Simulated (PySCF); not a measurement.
A geometry optimisation on `CO[C@H](F)C(F)F`.

Computed with PBE0-D3(BJ)/def2-SVP geometry optimisation, gas phase (PySCF 2.14.0). Start geometry: GFN2-xTB. A driver script takes a list of jobs; this job's settings line and coordinates (Å) are shown.

Command:
```bash
OMP_NUM_THREADS=1 python probes_run.py task.json out
```

Input:
```
{"job": {"xc": "PBE0", "basis": "def2-SVP", "d3": "d3bj", "grid": 1, "shake": 0.01, "kind": "geom"}, "charge": 0, "multiplicity": 1}
C      1.927320     0.109020    -0.105660
O      0.562290     0.603190    -0.145720
C     -0.394260    -0.361240    -0.035560
F     -0.371670    -1.152300    -1.170370
C     -1.779520     0.258480     0.129250
F     -2.191300     0.124720     1.418090
F     -1.766960     1.578550    -0.118490
H      2.113520    -0.546770    -0.943100
H      2.112590    -0.362220     0.859930
H      2.530500     1.014340    -0.199560
H     -0.198620    -1.068310     0.813500
H     -2.504220    -0.225740    -0.511330
```

Output:
```
step   0  E = -491.18838040  max force = 0.031037
step   1  E = -491.19150386  max force = 0.011114
step   2  E = -491.19254938  max force = 0.003130
step   3  E = -491.19275656  max force = 0.001123
step   4  E = -491.19331008  max force = 0.004237
step   5  E = -491.19387816  max force = 0.006485
step   6  E = -491.19406155  max force = 0.005216
step   7  E = -491.19434507  max force = 0.002452
step   8  E = -491.19437837  max force = 0.000512
step   9  E = -491.19438402  max force = 0.000569
step  10  E = -491.19438420  max force = 0.000548
step  11  E = -491.19438430  max force = 0.000279
optimisation converged
```

Energies in Eh; «max force» is the largest Cartesian gradient component in Eh/bohr.

Give the first gradient maximum in eV/Å.

With 1 Eh/bohr = 51.422 eV/Å, 1.596 eV/Å.

How much energy does the optimisation release, in kJ/mol?

E(step 0) − E(last step) = 0.006004 Eh, which is 15.8 kJ/mol.

Main results: final energy -491.19438 Eh after 11 steps; dipole 2.50 D.

Give the final coordinates.

0.321 Å rms from the input after alignment:
```
atom  x, y, z in Å
C1     1.7593   -0.5814    0.3467
O2     0.7407    0.3340    0.0221
C3    -0.4868   -0.2143   -0.1313
F4    -0.5619   -0.9714   -1.2774
C5    -1.5231    0.8940   -0.2430
F6    -1.6447    1.5037    0.9520
F7    -1.1451    1.8013   -1.1538
H8     1.9027   -1.3230   -0.4554
H9     1.5331   -1.1112    1.2904
H10    2.6843   -0.0058    0.4740
H11   -0.7581   -0.8838    0.7115
H12   -2.5016    0.4752   -0.5378
```

On one thread, Arm Neoverse V2 (aarch64), on a shared host, this took 56 s and 0.51 GiB of memory at its peak.
Labels such as C1 count atoms from 1, the log's own numbers from 0.
